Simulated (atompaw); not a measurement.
# PBE PAW (atompaw) dataset for Sb (Z = 51), scalar-relativistic all-electron reference.

atompaw 4.2.0.5 input, output lines left out:

```
Sb 51
GGA-PBE scalarrelativistic loggrid 1500 logderivrange -7 5 301
5 5 4 0 0 0
5 1 0
0 0 0
c
c
c
c
v
c
c
c
v
c
v
2
1.80 1.70 1.35 1.65
y
-0.9
n
y
0.25
n
y
-2
n
bloechl sinc
bessel
```

All-electron outer shells of the reference configuration (PBE, scalar-relativistic, ld1.x):

```tsv
shell	level (eV)	outermost node (bohr)	outermost maximum (bohr)
4p	-131.23	0.39	0.76
4d	-62.78	0.38	0.84
5s	-38.91	0.94	1.81
5p	-28.86	1.03	2.10
```

Is a potential produced?

No. atompaw 4.2.0.5 stopped with "atompaw: The overlap operator has at least one negative eigenvalue!": the overlap operator built from these waves and projectors is not positive definite.

Run time: the atompaw run behind this lasted 2.9 s of wall time on one thread (processor not recorded).
